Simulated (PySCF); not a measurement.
Work out the structure from these simulated measurements.

Formula: C4F6.

| Quantity | Value |
| --- | --- |
| UV, strongest line | among the 10 lowest singlet transitions: S6 at 10.01 eV (124 nm, f = 1.515) [TDDFT wB97X-D/def2-SVPD] |
| Triplet | lowest triplet excitation (Tamm–Dancoff): 5.16 eV [TDA wB97X-D/def2-SVPD] |
| Rotational structure | rotational constants A, B, C: 2.866, 0.539, 0.539 GHz [PBE0-D3(BJ)/def2-SVP] |
| 13C NMR | chemical shifts (computed TMS as zero) by class: 123.3 (2 C), 72.5 (2 C) ppm [GIAO KT2/pcSseg-2] |
| NMR, other nuclei | isotropic shieldings of nuclei other than C and H, by class: 218 (6 F) ppm [GIAO KT2/pcSseg-2] |
| Dipole | 0.01 D [wB97X-D/def2-SVPD] |

The electronic properties come from PySCF, for the isolated species, density fitting. Levels stand in brackets. Geometry: PBE0-D3(BJ)/def2-SVP; no solvent, vibrations or thermal averaging. NMR values are class means; diastereotopic atoms form classes of their own.

Task: Give a SMILES that accounts for the data.

Result: Numbering: `[F:1][C:2]([F:3])([F:4])[C:5]#[C:6][C:7]([F:8])([F:9])[F:10]`. Its formula, C4F6, gives 2 degrees of unsaturation: 0 rings and 2 π bonds in the structure found. 4 carbons fall into 2 classes; from least to most shielded: CF3 carbon [C2/C7] (123.3 ppm, 2 C), alkyne carbon [C5/C6] (72.5 ppm, 2 C). The other shieldings belong to: 218 ppm, fluorine of a CF3 group [F1/F3/F4/F8/F9/F10]. By its constants the optimised geometry is a nearly prolate symmetric top. Structure: CF3C≡CCF3, `C(#CC(F)(F)F)C(F)(F)F`. Computed isomers that give other values at the same levels: `FC(F)=C(F)C(F)=C(F)F` (rotational constant A: 2.484 GHz; this holds for the one conformer computed). The assignments are read from this structure; whether some other isomer fits the data as well wasn't checked.

Wall time of the runs with 10 atoms in the input: TDDFT wB97X-D/def2-SVPD, 80 s; PBE0-D3(BJ)/def2-SVP geometry optimisation (2 runs), 69 to 92 s each; KT2/pcSseg-2 NMR shielding, 87 s. They ran on one thread (processor not recorded). The times give a sense of scale, and aren't a controlled comparison.
